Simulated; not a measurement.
Values are calculated unless marked as measured or tabulated.
Initial-state core-level shifts of the nobelium ion No2+ when its valence configuration changes from [Rn] 5f14. Code: a radial shooting solver on a logarithmic mesh with Libxc functionals. Model: scalar-relativistic Kohn-Sham, r2SCAN, spin-polarised, spherical densities, finite nucleus; open shells are filled with parallel spins first (spin-orbit coupling, left out, can overturn this in heavy ions); meta-GGA in the generalised Kohn-Sham scheme; Fermi nuclear charge, rms radius 5.9 fm (estimated from 0.836 A^(1/3) + 0.57 fm). Shifts are changes of the shell-averaged eigenvalues in eV (positive: less bound); the change of the density at the nucleus, which sets a Mossbauer isomer shift, is in e/bohr^3, on a base of 1.636e+07.

valence,3p,4s,4p,6s,density at nucleus
5f12 7p2,-20.419,-20.353,-20.328,-15.719,+476
5f13 7s1,-8.196,-8.177,-8.169,-6.104,+757
5f13 7p1,-9.976,-9.959,-9.950,-7.922,+219
5f13.5 7p0.5,-4.936,-4.930,-4.927,-3.981,+106
5f12 7s2,-17.170,-17.100,-17.077,-12.433,+1686
5f12.5 7s1 7p0.5,-13.410,-13.371,-13.356,-10.085,+898
5f12.5 7s1.5,-12.633,-12.593,-12.577,-9.279,+1198
5f13.5 6d0.5,-3.253,-3.247,-3.242,-2.208,+97
5f11.5 6d1 7s1 7p0.5,-20.527,-20.431,-20.396,-14.307,+1204

Run times: 10 timed runs behind this took 0.25 to 0.28 s of wall time each (median 0.26 s), on one thread (processor not recorded).
